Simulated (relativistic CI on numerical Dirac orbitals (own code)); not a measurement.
**Energy levels of Rf¹⁶⁺**

Computed by Dirac-Coulomb-Breit CI, orbitals from a KLI potential per configuration, a model potential for QED, unscaled Slater integrals (own radial code, finite nucleus).

CI space (outside the closed core [Kr] 4d10 4f14 5p6 5d10): 5s2.5f8.6s2, 5s2.5f10, 5s2.5f9.6s, 5s2.5f7.6s2.7s, 5s2.5f9.7s, 5s2.5f6.6s2.7s2, 5s2.5f8.7s2, 5s.5f10.6s. The list is cut by size and lacks configurations that can hold low levels.

The lowest level is 5s2.5f8.6s2 7F_6, with 58 % of that term; Hund's rules for 5s2.5f8.6s2 give 7F with J = 6, in agreement.

| No. | Configuration | Term | J | E (eV) | % | Landé g | jj configuration (%) |
| --- | --- | --- | --- | --- | --- | --- | --- |
| 1 | 5s2.5f8.6s2 | 7F | 6 | 0.0000 | 58 | 1.403 | 5f7/2^2 (46) |
| 2 | 5s2.5f8.6s2 | 5D | 4 | 0.9805 | 32 | 1.384 | 5f7/2^2 (60) |
| 3 | 5s2.5f8.6s2 | 7F | 5 | 1.7854 | 72 | 1.433 | 5f5/2^5 5f7/2^3 (59) |
| 4 | 5s2.5f8.6s2 | 7F | 2 | 2.2503 | 39 | 1.409 | 5f7/2^2 (44) |
| 5 | 5s2.5f8.6s2 | 7F | 3 | 2.4629 | 57 | 1.426 | 5f5/2^5 5f7/2^3 (64) |
| 6 | 5s2.5f8.6s2 | 7F | 0 | 3.0774 | 53 |  | 5f5/2^4 5f7/2^4 (39) |
| 7 | 5s2.5f8.6s2 | 7F | 1 | 3.1238 | 60 | 1.432 | 5f5/2^5 5f7/2^3 (55) |
| 8 | 5s2.5f8.6s2 | 7F | 6 | 3.5852 | 20 | 1.103 | 5f7/2^2 (46) |
| 9 | 5s2.5f8.6s2 | 7F | 4 | 4.4247 | 43 | 1.212 | 5f7/2^2 (31) |
| 10 | 5s2.5f8.6s2 | 5L | 10 | 4.9617 | 54 | 1.138 | 5f5/2^5 5f7/2^3 (82) |
| 11 | 5s2.5f8.6s2 | 5D | 4 | 5.1086 | 43 | 1.278 | 5f5/2^4 5f7/2^4 (50) |
| 12 | 5s2.5f8.6s2 | 5H | 7 | 5.1286 | 24 | 1.106 | 5f5/2^5 5f7/2^3 (92) |
| 13 | 5s2.5f8.6s2 | 5H | 5 | 5.4819 | 28 | 1.116 | 5f5/2^5 5f7/2^3 (73) |
| 14 | 5s2.5f8.6s2 | 5L | 8 | 5.7028 | 28 | 1.104 | 5f5/2^5 5f7/2^3 (80) |
| 15 | 5s2.5f8.6s2 | 7F | 2 | 5.7390 | 43 | 1.364 | 5f5/2^4 5f7/2^4 (44) |
| 16 | 5s2.5f8.6s2 | 5G | 3 | 5.8299 | 34 | 0.898 | 5f5/2^5 5f7/2^3 (72) |
| 17 | 5s2.5f8.6s2 | 5L | 9 | 5.9065 | 48 | 1.124 | 5f5/2^5 5f7/2^3 (65) |
| 18 | 5s2.5f8.6s2 | 5L | 6 | 6.1555 | 22 | 1.027 | 5f5/2^5 5f7/2^3 (57) |
| 19 | 5s2.5f8.6s2 | 5G | 2 | 6.3691 | 56 | 0.588 | 5f5/2^5 5f7/2^3 (61) |
| 20 | 5s2.5f8.6s2 | 5G | 5 | 6.4383 | 25 | 1.193 | 5f5/2^5 5f7/2^3 (87) |
| 21 | 5s2.5f8.6s2 | 3H | 6 | 6.7904 | 26 | 1.102 | 5f5/2^5 5f7/2^3 (49) |
| 22 | 5s2.5f8.6s2 | 5I | 7 | 6.9269 | 27 | 1.090 | 5f5/2^5 5f7/2^3 (66) |
| 23 | 5s2.5f8.6s2 | 1S | 0 | 7.0184 | 35 |  | 5f5/2^4 5f7/2^4 (36) |
| 24 | 5s2.5f8.6s2 | 5F | 4 | 7.1748 | 32 | 1.221 | 5f5/2^5 5f7/2^3 (46) |
| 25 | 5s2.5f8.6s2 | 3G | 5 | 7.2236 | 24 | 1.168 | 5f5/2^5 5f7/2^3 (56) |
| 26 | 5s2.5f8.6s2 | 5D | 3 | 7.2615 | 32 | 1.331 | 5f5/2^5 5f7/2^3 (60) |
| 27 | 5s2.5f8.6s2 | 5H | 7 | 7.5205 | 38 | 1.115 | 5f5/2^4 5f7/2^4 (81) |
| 28 | 5s2.5f8.6s2 | 5P | 2 | 7.6080 | 29 | 1.528 | 5f5/2^5 5f7/2^3 (68) |
| 29 | 5s2.5f8.6s2 | 3H | 4 | 7.8234 | 32 | 0.862 | 5f5/2^5 5f7/2^3 (57) |
| 30 | 5s2.5f8.6s2 | 5L | 8 | 7.8996 | 41 | 1.123 | 5f5/2^4 5f7/2^4 (72) |
| 31 | 5s2.5f8.6s2 | 5G | 6 | 7.9476 | 40 | 1.220 | 5f5/2^5 5f7/2^3 (54) |
| 32 | 5s2.5f8.6s2 | 5F | 1 | 8.0812 | 46 | 0.535 | 5f5/2^5 5f7/2^3 (51) |
| 33 | 5s2.5f8.6s2 | 5F | 2 | 8.1551 | 29 | 1.136 | 5f5/2^4 5f7/2^4 (47) |
| 34 | 5s2.5f8.6s2 | 5K | 8 | 8.1891 | 41 | 1.115 | 5f5/2^5 5f7/2^3 (55) |
| 35 | 5s2.5f8.6s2 | 3O | 10 | 8.2692 | 31 | 1.033 | 5f5/2^4 5f7/2^4 (80) |
| 36 | 5s2.5f8.6s2 | 5L | 9 | 8.2899 | 34 | 1.130 | 5f5/2^4 5f7/2^4 (65) |
| 37 | 5s2.5f8.6s2 | 5G | 4 | 8.3058 | 31 | 0.996 | 5f5/2^4 5f7/2^4 (69) |
| 38 | 5s2.5f8.6s2 | 3I | 5 | 8.4642 | 18 | 1.008 | 5f5/2^5 5f7/2^3 (50) |
| 39 | 5s2.5f8.6s2 | 5D | 3 | 8.5522 | 23 | 1.351 | 5f5/2^5 5f7/2^3 (47) |
| 40 | 5s2.5f8.6s2 | 5H | 6 | 8.5622 | 44 | 1.103 | 5f5/2^4 5f7/2^4 (70) |
| 41 | 5s2.5f8.6s2 | 5I | 5 | 8.6620 | 27 | 1.078 | 5f5/2^4 5f7/2^4 (80) |
| 42 | 5s2.5f8.6s2 | 5H | 3 | 8.8176 | 29 | 1.082 | 5f5/2^4 5f7/2^4 (58) |
| 43 | 5s2.5f8.6s2 | 5G | 3 | 8.9018 | 28 | 1.002 | 5f5/2^4 5f7/2^4 (47) |
| 44 | 5s2.5f8.6s2 | 5D | 4 | 9.0690 | 24 | 1.142 | 5f5/2^4 5f7/2^4 (63) |
| 45 | 5s2.5f8.6s2 | 5K | 6 | 9.2554 | 27 | 0.981 | 5f5/2^4 5f7/2^4 (59) |

Energies count from the lowest computed level. Filled j subshells are mostly left out of the jj labels.

The mean weight of the leading LS term, summed over parents, in these 45 levels is 36 %, and that of the leading jj configuration (from the same eigenvectors) 60 %, so jj coupling describes them better and the LS labels are nominal.

At this charge energies of transitions that change n are usually good to better than 1 %, and those within a shell (Δn = 0) to a few per cent. Terms inside the open d or f shell come out 10 to 20 % too wide with unscaled integrals.

LS names give the leading component of a level, which can be under half, so a name can repeat, a term be missing and a line seem to break the LS rules.

Time and hardware: the run behind this needed 1.9 s on one thread (processor not recorded).
